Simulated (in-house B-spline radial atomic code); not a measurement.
## U IV (U3+): [Xe] 4f14 (5d3/2)4 (5d5/2)5 5f4 6s2 6p6 (with a hole in an inner shell)

Computed with a B-spline radial code for spherical atoms: Dirac-Hartree-Fock, average of the jj configuration, Fermi nucleus of rms radius 5.8571 fm.

Z_r = [3n² - l(l+1)]/(2<r>); Z_e = n√(-2ε); the last column is Slater's effective charge. Values are occupation-weighted means over j. An effective charge above Z reflects the relativistic contraction of the inner shells.

```csv
shell,electrons,ε (eV),<r> (bohr),Z_r,Z_e,Slater
1s,2,-116470,0.01366,109.82,92.52,91.70
2s,2,-21965,0.05653,106.14,80.36,87.85
2p,6,-18600,0.05262,95.01,73.95,87.85
3s,2,-5649.5,0.147,91.81,61.13,80.75
3p,6,-4687.5,0.1504,83.08,55.68,80.75
3d,10,-3702.8,0.1384,75.84,49.49,70.85
4s,2,-1505.3,0.3198,75.04,42.07,64.25
4p,6,-1181.6,0.3417,67.31,37.28,64.25
4d,10,-809.92,0.3571,58.80,30.86,52.85
4f,14,-434.48,0.3542,50.82,22.60,41.45
5s,2,-368.3,0.6706,55.92,26.01,34.35
5p,6,-263.54,0.7475,48.83,22.01,34.35
5d,9,-139.21,0.881,39.16,15.99,21.20
6s,2,-81.33,1.483,36.42,14.67,11.70
6p,6,-52.525,1.764,30.04,11.79,11.70
5f,4,-32.605,1.361,23.14,7.74,13.95
```

The least bound orbital is 5f7/2 at -31.92 eV, while the most diffuse is 6p3/2 (<r> = 1.833 bohr against 1.381 bohr): energy order and size order differ. The part-filled 5d shell lies below the filled 6p shell in orbital energy.

For the 1s electron the small component carries 12.7 % of the norm, the zero-frequency Breit interaction raises the level by 510.9 eV, self-energy by 350 eV, and vacuum polarisation lowers it by 87.19 eV.

Run time: the calculation behind this took 1.3 s of wall time on one thread (processor not recorded).
